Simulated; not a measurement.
Reactions of CH₇BClNSi (`N[SiH2]CBCl`).

Computed with an electronic-structure code on PBE0-D4/def2-TZVP structures; ΔE is electronic, products minus reactants. CCSD(T)/CBS is the MP2 limit (def2-TZVPP, def2-QZVPP) plus CCSD(T) − MP2 in def2-TZVPP, frozen cores. This one scheme is used for every species. Functionals use def2-TZVPP. def2 core potentials past Kr. For In, Se outer-core shells are correlated without core-valence functions, which leaves a few kJ/mol of doubt a bond. Scalar relativity is left out up to krypton. One conformer a species, not always the lowest. Close contacts that the SMILES don't draw, and that count in the energies: In···N 2.39 Å in `N[SiH2][NH][InH2]`.

```csv
reaction,PBE-D4 (kJ/mol),HF/CBS(def2) (kJ/mol),ωB97M-V (kJ/mol)
`N[SiH2]CBCl` + `[SiH3][SeH]` → `[SiH3][Se]BCl` + `C[SiH2]N`,-49,-40,-42
`N[SiH2]CBCl` + `OC(F)(F)F` → `FC(F)(F)OBCl` + `C[SiH2]N`,-83,-107,-91
`N[SiH2]CBCl` + H–F → `N[SiH2]CF` + `BCl`,141,111,138
`N[SiH2]CBCl` + `N[Si](O)(Cl)Cl` → `N[SiH2]O[Si](N)(Cl)Cl` + `CBCl`,-104,-140,-116
`N[SiH2]CBCl` + silanol → `N[SiH2]O[SiH3]` + `CBCl`,-98,-141,-111
`N[SiH2]CBCl` + NH₃ → `NCBCl` + `N[SiH3]`,105,90,106
`N[SiH2]CBCl` + `C[SiH2]Cl` → `N[SiH2]C[SiH2]Cl` + `CBCl`,11,8,9
`N[SiH2]CBCl` + `[NH2][InH2]` → `N[SiH2][NH][InH2]` + `CBCl`,-67,-84,-78
`N[SiH2]CBCl` + `N[SiH](F)S` → `N[SiH2]S[SiH](N)F` + `CBCl`,-63,-57,-61
`N[SiH2]CBCl` + H₂Se → `ClB[SeH]` + `C[SiH2]N`,-51,-46,-45
```

Give the CCSD(T)/CBS values in the same order. (Estimate.)

The program gave: -49, -90, 148, -117, -112, 109, 9, -86, -60, -51 kJ/mol.

Largest T1 diagnostic: 0.016, for `[NH2][InH2]`.

Wall-clock times of runs on species here (2 to 13 atoms): PBE-D4/def2-TZVPP single point (25 runs), 0.2 to 4.5 s each on 2 to 4 threads, plus one NVIDIA H100 GPU for 2 of the runs; PBE0-D4/def2-TZVP vibrational analysis (18 runs), 1.2 s to 4.5 min each on 2 to 4 threads. They ran on various AMD EPYC, Arm Neoverse and Intel Xeon processors (where recorded). Some hosts and some GPUs were shared with other jobs. The program was a development build.
